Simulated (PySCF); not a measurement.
# Relaxation of singlet HAcO

Method: PySCF, PBE0, basis Ac Stuttgart RSC 1997 with ECP60, O def2-TZVP, H def2-TZVP (scalar-relativistic core potentials, no spin–orbit coupling, density fitting). A (50,194) grid was used.

A start displaced from a saddle point along its imaginary mode, of Cs symmetry, held to at least that symmetry:

Coordinates in bohr (charge 0 multiplicity 1):
```
Ac    0.0000    0.0023    0.2210
O    -0.0002   -0.0179   -3.4394
H    -0.0029   -0.2267    4.8000
```

What does it relax to?

It ends at Cs with Ac–H 2.231 Å, Ac–O 1.941 Å; H–Ac–O 108.8° (after a last refinement on a finer grid). A frequency run shows a minimum.

How much energy is released, and in how many steps?

57.6 kJ/mol in 17 steps.

Stability towards spin polarisation was not tested. With an element this heavy the missing spin–orbit coupling can shift these numbers.

The relaxation took of the order of 4 core-minutes on a shared host.
